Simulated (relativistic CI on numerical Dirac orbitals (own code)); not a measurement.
## Level scheme of Og LXXXI

Computed by Dirac-Coulomb-Breit CI, orbitals from a KLI potential per configuration, model QED (radiative potential, 1s self-energy scaled to tabulated hydrogen-like ionisation energies up to Z = 110 and extrapolated), unscaled Slater integrals (own radial code, finite nucleus).

CI space (outside the closed core [Ar] 3d10): 4s2 4p6 4d2, 4s2 4p6 4d 4f, 4s2 4p5 4d3, 4s2 4p5 4d2 4f, 4s 4p6 4d3, 4s 4p6 4d2 4f, 4s2 4p6 4f 5s, 4s2 4p6 4d 5s, 4s2 4p6 4d 5p, 4s2 4p5 4d2 5s, 4s2 4p6 4d 5d, 4s2 4p6 4d 5f, 4s2 4p6 5s 5p, 4s2 4p6 4d 5g, 4s2 4p6 4d 6s, 4s2 4p6 4d 7s, 4s2 4p6 4f2, 4s2 4p5 4f3, 4s 4p6 4f3, 4p6 4d4, 4p5 4d5, 4p5 4d4 4f, 4s2 4p6 4f 5p, 4s2 4p5 4f2 5p, 4s 4p6 4f2 5p, 4s2 4p6 5s2, 4s2 4p5 4f 5s2, 4s 4p6 4f 5s2, 4s2 4p6 5p2, 4s2 4p5 4f 5p2, 4s 4p6 4f 5p2, 4s 4p6 4d 5s2, 4s 4p5 4d 4f 5s2, 4p6 4d 4f 5s2, 4p6 4d2 5s2, 4p5 4d3 5s2, 4p5 4d2 4f 5s2. Double excitations out of closed p, d and f shells are left out; levels of such configurations are missing from the list, as are those of other unlisted configurations, and high levels can miss mixing partners. These lack a partner that the ground configuration has and come out too high: 4s2 4p5 4d2 5s.

The lowest level is 4s2 4p6 4d2 3F_2, with 69 % of that term; Hund's rules for 4s2 4p6 4d2 give 3F with J = 2, in agreement.

```
No.  Configuration  Term  J  E (10³ cm⁻¹)    %    Next component (%)  Landé g
  1    4s2 4p6 4d2    3F  2           0.0   69                 27 1D    0.775
  2    4s2 4p6 4d2    3P  0         148.0   63                 37 1S         
  3    4s2 4p6 4d2    3F  3        1668.2  100                          1.068
  4    4s2 4p6 4d2    3P  2        1730.0   50                 25 1D    1.155
  5    4s2 4p6 4d2    1G  4        1755.9   77                 22 3F    1.040
  6    4s2 4p6 4d2    3P  1        1757.4  100                          1.487
  7    4s2 4p5 4d3   3D°  2        2725.9   29                15 3F°    1.067
  8    4s2 4p5 4d3   3P°  1        2780.2   25                23 3D°    1.037
  9    4s2 4p5 4d3   3P°  0        2781.7   53                39 5D°         
 10    4s2 4p5 4d3   3F°  3        2798.9   26                18 3G°    1.052
 11    4s2 4p6 4d2    3F  4        3385.7   77                 22 1G    1.180
 12    4s2 4p6 4d2    1D  2        3440.0   48                 45 3P    1.190
 13    4s2 4p6 4d2    1S  0        3585.9   63                 37 3P         
 14    4s2 4p5 4d3   5F°  3        4319.9   36                23 3D°    1.245
 15    4s2 4p5 4d3   3P°  2        4362.6   22                22 5S°    1.416
 16    4s2 4p5 4d3   5G°  4        4364.2   30                24 3F°    1.169
 17    4s2 4p5 4d3   5D°  1        4406.5   40                32 3D°    1.023
 18    4s2 4p5 4d3   5D°  2        4407.9   37                28 3F°    1.155
 19    4s2 4p5 4d3   3G°  5        4421.3   35                33 3H°    1.121
 20    4s2 4p5 4d3   3H°  6        4422.7   41                27 3I°    1.090
 21    4s2 4p5 4d3   5D°  0        4425.1   42                38 3P°         
 22    4s2 4p5 4d3   3F°  4        4427.0   27                23 3H°    1.054
 23    4s2 4p5 4d3   3G°  3        4429.3   43                18 3F°    1.037
 24    4s2 4p5 4d3   3G°  4        4478.4   34                25 3F°    1.081
 25    4s2 4p5 4d3   3D°  2        4490.0   33                25 5D°    1.198
 26    4s2 4p5 4d3   3S°  1        4491.7   31                26 3P°    1.593
 27    4s2 4p5 4d3   3G°  3        4509.4   28                24 3F°    1.110
 28    4s2 4p5 4d3   1H°  5        4540.9   33                30 3G°    1.054
 29    4s2 4p5 4d3   3G°  3        4557.4   36  25 4s2 4p6 4d 4f 3G°    0.855
 30    4s2 4p5 4d3   3F°  4        4606.4   46                18 3G°    1.182
```

Energies count from the lowest computed level; ° marks odd parity.

The mean weight of the leading LS term, summed over parents, in these 30 levels is 46 %, and that of the leading jj configuration (from the same eigenvectors) 98 %, so jj coupling describes them better and the LS labels are nominal.

At this charge energies of transitions that change n are usually good to better than 1 %, and those within a shell (Δn = 0) to a few per cent.

LS names give the leading component of a level, which can be under half, so a name can repeat, a term be missing and a line seem to break the LS rules.

Cost: the run behind this needed 7.9 s of wall time on one thread of Intel Xeon Platinum 8488C (Sapphire Rapids). The host was shared, so the time is rough.
